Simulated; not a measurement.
Results of a calculation; reference values are marked as such.
Fractional charge and spin in the 6s shell of californium: the spin-up occupation runs from 0 to 1 and the spin-down occupation from 0 to 1; the fullest corner is Cf2+, [Xe] 4f14 5d10 5f(up 5, down 5) 6p6 6s(up 1, down 1). Level of theory: scalar-relativistic Kohn-Sham, PBE, spin-polarised, spherical densities, point nucleus (a radial shooting solver on a logarithmic mesh with Libxc functionals). Energy (eV) minus the two flat planes that join the four corners (they meet along the diagonal where the two added fractions sum to one electron); zero is where a piecewise linear energy would lie.

down \ up       0    0.25     0.5    0.75       1
0           0.000  -1.352  -1.795  -1.341   0.000
0.25       -1.352  -1.743  -1.238   0.152  -1.271
0.5        -1.795  -1.238   0.203  -1.171  -1.686
0.75       -1.341   0.152  -1.171  -1.636  -1.256
1           0.000  -1.271  -1.686  -1.256   0.000

Corners above the fullest one (they belong to Cf3+ and the next ion): (up 1, down 0) 77.252 eV, (up 0, down 1) 77.252 eV, (up 0, down 0) 169.26 eV. With half an added electron in each spin the energy lies 0.203 eV from the planes, and with half an added electron in spin up alone -1.795 eV. The planes are only a guide here: the flat-plane condition holds for ground states with one frontier orbital, while this shell lies below other occupied shells, so the corners above the fullest one are inner-hole states and not the ground states of those ions.

Time and hardware: 15 timed runs behind this took 0.52 to 0.68 s of wall time each (median 0.54 s), on one thread (processor not recorded).
